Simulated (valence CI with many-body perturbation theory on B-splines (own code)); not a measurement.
Mt CV in brief

Calculated by relativistic CI+MBPT: three valence electrons over a frozen Dirac-Fock core [He], a basis of 11 s, 11 p, 9 d, 7 f, 5 g, 2 h, 1 i functions for each j, with the one-electron correlation potential Σ1, the two-electron term Σ2, the three-electron term Σ3, Breit, model QED; selected CI, second order for the rest (own B-spline code, finite nucleus).

The last digits are not significant, and no measured levels were compared; by estimate large intervals hold to a few tenths of a per cent, small ones and those within an open d or f shell to about a per cent.

Levels are named by their leading jj configuration (3d3/2^4 stands for four electrons in 3d with j = 3/2), which in mixed levels can hold well under half, so a name can repeat and another be missing.

Rates and lifetimes use the calculated energies. Strong lines usually hold to 10 to 20 %, long lifetimes can be off by a factor of two.

What is the ground level?

(2s^2 2p1/2) J=1/2, composition 100 % 2s2 2p 2P°, g = 0.534.

How well does LS coupling describe the low levels?

Among the lowest 20 levels the leading LS term, summed over configurations, holds 77 % on average. For single configurations the figures are 76 % in LS and 99 % in jj coupling. Terms mix most in the J = 1/2 level at 514 eV, where the leading one holds 46 %.

Among levels below 40686 eV, which E1 lines absorb most strongly from the ground level?

to (2s^2 3d3/2) J=3/2 at 0.03905 nm, f = 0.400; to (2s 2p1/2 2p3/2) J=3/2 at 0.1198 nm, f = 0.377; to (2s 2p1/2 2p3/2) J=1/2 at 0.1197 nm, f = 0.194.

Where does the other parity begin?

At (2s 2p1/2^2) J=1/2, 514 eV.

What are the static dipole polarisabilities of the lowest levels?

(2s^2 2p1/2) J=1/2 1.83e-05 bohr³, of which the core gives 2.68e-08.

The run behind this needed 92 s on one thread of Intel Xeon Platinum 8488C (Sapphire Rapids). The host was shared with other jobs, which can slow a run.
